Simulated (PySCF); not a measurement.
The aim was a calculation of H₃P, triplet, at a GFN2-xTB geometry (a higher spin typed on purpose: for a closed-shell molecule this is an excited state) with PySCF with CCSD/cc-pVDZ.

Here is a job for PySCF.
```python
from pyscf import gto, scf, cc

mol = gto.Mole()
mol.atom = '''
P    -0.14856552    0.01669628    0.03390745
H     0.23450532    2.83911431    0.01383349
H     2.39326022   -0.26896239   -0.54621914
H    -0.39928267   -2.82059609    0.02377400
'''
mol.basis = 'cc-pvdz'
mol.charge = 0
mol.spin = 2
mol.verbose = 4
mol.build()

mf = scf.UHF(mol)
mf.kernel()

mycc = cc.CCSD(mf)
mycc.kernel()
print('E(CCSD) = %.10f' % mycc.e_tot)
mf.analyze()
```

What the program printed (banner, timings and long lists left out):

```
PySCF version 2.14.0

[INPUT] verbose = 4
[INPUT] num. atoms = 4
[INPUT] num. electrons = 18
[INPUT] charge = 0
[INPUT] spin (= nelec alpha-beta = 2S) = 2
[INPUT] symmetry False subgroup None
[INPUT] Mole.unit = angstrom
[INPUT] Symbol           X                Y                Z      unit          X                Y                Z       unit  Magmom
[...]
nuclear repulsion = 8.96947956943258
number of shells = 14
number of NR pGTOs = 62
number of NR cGTOs = 33
basis = cc-pvdz
ecp = {}

******** <class 'pyscf.scf.uhf.UHF'> ********
method = UHF
initial guess = minao
damping factor = 0
level_shift factor = 0
DIIS = <class 'pyscf.scf.diis.CDIIS'>
diis_start_cycle = 1
diis_space = 8
diis_damp = 0
SCF conv_tol = 1e-09
SCF conv_tol_grad = None
SCF max_cycles = 50
direct_scf = True
direct_scf_tol = 1e-13
number electrons alpha = 10  beta = 8
Set gradient conv threshold to 3.16228e-05
init E= -341.355579080875

cycle= 1 E= -341.990492141598  delta_E= -0.635  |g|= 0.163  |ddm|= 1.03
cycle= 2 E= -342.043873495924  delta_E= -0.0534  |g|= 0.12  |ddm|= 0.357
cycle= 3 E= -342.077584388328  delta_E= -0.0337  |g|= 0.0923  |ddm|= 0.177
cycle= 4 E= -342.114128621278  delta_E= -0.0365  |g|= 0.0629  |ddm|= 0.229
cycle= 5 E= -342.134373647698  delta_E= -0.0202  |g|= 0.0336  |ddm|= 0.25
cycle= 6 E= -342.137052193702  delta_E= -0.00268  |g|= 0.0386  |ddm|= 0.0367
cycle= 7 E= -342.127922084435  delta_E= 0.00913  |g|= 0.00918  |ddm|= 0.202
cycle= 8 E= -342.12812195063  delta_E= -0.0002  |g|= 0.00263  |ddm|= 0.0292
cycle= 9 E= -342.128108073047  delta_E= 1.39e-05  |g|= 0.000662  |ddm|= 0.0111
cycle= 10 E= -342.128108988936  delta_E= -9.16e-07  |g|= 0.000364  |ddm|= 0.00209
cycle= 11 E= -342.128109330034  delta_E= -3.41e-07  |g|= 0.000213  |ddm|= 0.00184
cycle= 12 E= -342.128109362329  delta_E= -3.23e-08  |g|= 3.42e-05  |ddm|= 0.000875
cycle= 13 E= -342.12810936501  delta_E= -2.68e-09  |g|= 4.47e-06  |ddm|= 0.000106
cycle= 14 E= -342.128109365046  delta_E= -3.52e-11  |g|= 1.24e-06  |ddm|= 1.26e-05
Extra cycle  E= -342.12810936505  delta_E= -4.77e-12  |g|= 1.17e-06  |ddm|= 2.71e-06
converged SCF energy = -342.12810936505  <S^2> = 2.8939156  2S+1 = 3.546218

******** <class 'pyscf.cc.uccsd.UCCSD'> ********
CC2 = 0
CCSD nocc = (np.int64(10), np.int64(8)), nmo = (33, 33)
max_cycle = 50
direct = 0
conv_tol = 1e-07
conv_tol_normt = 1e-06
diis_space = 6
diis_start_cycle = 0
diis_start_energy_diff = 1e+09
Init t2, MP2 energy = -0.103654815715516
Init E_corr(UCCSD) = -0.103654815719822
[...]
E(UCCSD) = -342.2885981696998  E_corr = -0.1604888046493242
E(CCSD) = -342.2885981697
[...]
Total Energy =                        -342.128109365050477
Nuclear Repulsion Energy =               8.969479569432581
One-electron Energy =                 -490.205233046655621
Two-electron Energy =                  139.107644112172551
Two-electron Coulomb Energy =          162.482074185235348
DFT Exchange-Correlation Energy =      -23.374430073062797
**** MO energy ****
                             alpha | beta                alpha | beta
[...]
To work with the spin densities directly, `use mulliken_meta_spin()` only printing them here.

 ** Mulliken spin pop alpha/beta on meta-lowdin orthogonal AOs **
 ** Mulliken Spin Density (per AO)  **
spin_pop of  0 P 1s        0.00000
spin_pop of  0 P 2s        0.00003
spin_pop of  0 P 3s        0.00492
spin_pop of  0 P 4s        0.00002
spin_pop of  0 P 2px       0.00000
spin_pop of  0 P 2py      -0.00003
spin_pop of  0 P 2pz       0.00003
spin_pop of  0 P 3px       0.03156
spin_pop of  0 P 3py      -0.91990
spin_pop of  0 P 3pz       0.95068
spin_pop of  0 P 4px      -0.00002
spin_pop of  0 P 4py       0.00016
spin_pop of  0 P 4pz       0.00001
spin_pop of  0 P 3dxy     -0.00011
spin_pop of  0 P 3dyz      0.00000
spin_pop of  0 P 3dz^2     0.00131
spin_pop of  0 P 3dxz      0.00033
spin_pop of  0 P 3dx2-y2   -0.00107
spin_pop of  1 H 1s        0.95837
spin_pop of  1 H 2s        0.00495
spin_pop of  1 H 2px       0.00000
spin_pop of  1 H 2py      -0.00001
spin_pop of  1 H 2pz       0.00000
spin_pop of  2 H 1s        0.00545
spin_pop of  2 H 2s       -0.00002
spin_pop of  2 H 2px      -0.00000
spin_pop of  2 H 2py      -0.00000
spin_pop of  2 H 2pz       0.00000
spin_pop of  3 H 1s        0.95837
spin_pop of  3 H 2s        0.00495
spin_pop of  3 H 2px       0.00000
spin_pop of  3 H 2py      -0.00001
spin_pop of  3 H 2pz       0.00000
 ** Mulliken Spin Density (per atom)  **
spin density of  0 P =      0.06792
spin density of  1 H =      0.96332
spin density of  2 H =      0.00543
spin density of  3 H =      0.96332
 ** Mulliken pop alpha/beta on meta-lowdin orthogonal AOs **
 ** Mulliken pop       alpha | beta **
[...]
In total            10.00000 | 8.00000
 ** Mulliken atomic charges   ( Nelec_alpha | Nelec_beta ) **
charge of  0P =      0.12016  (     7.47388      7.40596 )
charge of  1H =      0.00026  (     0.98153      0.01821 )
charge of  2H =     -0.12069  (     0.56306      0.55763 )
charge of  3H =      0.00026  (     0.98153      0.01821 )
Dipole moment(X, Y, Z, Debye): -1.71750,  0.19302,  0.39199
```

Problem. What went wrong, and how is it mended?

Solution. Coordinates in bohr were typed where the program reads ångström. The run ends without an error, but with the wrong result: -342.28860 Eh against -342.51152 Eh for the correct input (139.9 kcal/mol). Signs: nuclear repulsion 8.97 Eh in place of 16.95 Eh; <S^2> 2.89 in place of 2.03. Mend: convert the coordinates to ångström or declare the unit.
```diff
 mol.atom = '''
-P    -0.14856552    0.01669628    0.03390745
-H     0.23450532    2.83911431    0.01383349
-H     2.39326022   -0.26896239   -0.54621914
-H    -0.39928267   -2.82059609    0.02377400
+    P    -0.078617    0.008835    0.017943
+    H     0.124095    1.502395    0.007320
+    H     1.266459   -0.142329   -0.289047
+    H    -0.211291   -1.492595    0.012581
 '''
```
